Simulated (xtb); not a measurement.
xtb input:

```bash
xtb mol.xyz --gfn 1 --sp --chrg 0 --uhf 1
```
mol.xyz:
```
5

B     -0.92994411     0.36245407    -0.52356380
F     -2.19740190     0.25216418    -0.29244463
B      0.54962741    -0.07742270     0.09558151
F      1.17597794    -1.16277611    -0.34738303
F      1.23271102     0.75226117     0.87759560
```

### Question
Predict the final energy.

### Answer
-18.28091 Eh (GFN1-xTB).
